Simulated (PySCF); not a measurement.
Here is a job for PySCF.
```python
from pyscf import gto, scf, dft

mol = gto.M(
    atom='''
N    -1.137222    0.200283   -0.106495
C     0.263622    0.316328    0.204022
O     1.112585   -0.611467   -0.098035
H    -1.487207   -0.667056    0.290365
H    -1.660333    0.984877    0.265209
H     0.625679    1.273968   -0.249958
''',
    basis='6-311g**',
    charge=0,
    spin=2,
    verbose=3,
)

mf = dft.UKS(mol)
mf.xc = 'b3lyp'
mf.kernel()
mf.analyze()
```

Question: Predict the HOMO energy from B3LYP/6-311G** (PySCF).

Answer: -4.12 eV

Question: Estimate the dipole moment that B3LYP/6-311G** returns for this input.

Answer: 2.15 D

These values belong to triplet formamide (`spin=2`), an excited state: the molecule's ground state is a closed-shell singlet. The HOMO is the highest occupied spin-up level. The SCF solution isn't shown to be the lowest triplet.
